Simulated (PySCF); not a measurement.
## Radial density of No⁹⁶⁺ (nobelium, charge +96)

BP86, [He] 2s2 2p2, high-spin 3P determinant. All numbers are calculated (PySCF 2.14, the spin-free X2C one-electron Hamiltonian (Gaussian nucleus), in an uncontracted even-tempered set (17 s from 93 bohr⁻², ratio 2.2; 13 p from 120 bohr⁻², ratio 2.2; 5 d from 440 bohr⁻², ratio 2.4; 5 f from 660 bohr⁻², ratio 2.4; 4 g from 990 bohr⁻², ratio 2.4)).

```json
{"r (bohr)": "0.0155", "4πr²ρ (e/bohr)": "79.54", "4πr²(ρα − ρβ)": "18.8631"}
{"r (bohr)": "0.0261", "4πr²ρ (e/bohr)": "75.95", "4πr²(ρα − ρβ)": "37.4115"}
{"r (bohr)": "0.0439", "4πr²ρ (e/bohr)": "80.57", "4πr²(ρα − ρβ)": "37.1163"}
{"r (bohr)": "0.0738", "4πr²ρ (e/bohr)": "24.14", "4πr²(ρα − ρβ)": "11.1411"}
{"r (bohr)": "0.124", "4πr²ρ (e/bohr)": "0.8195", "4πr²(ρα − ρβ)": "0.4380"}
{"r (bohr)": "0.209", "4πr²ρ (e/bohr)": "0.0009323", "4πr²(ρα − ρβ)": "0.0007"}
```

Densities and radii are taken from the X2C orbitals without a picture-change correction, which distorts them close to the nucleus.

Spin-orbit coupling is strong in this species (close to jj coupling), so the high-spin LS determinant is a model state, not a physical level.
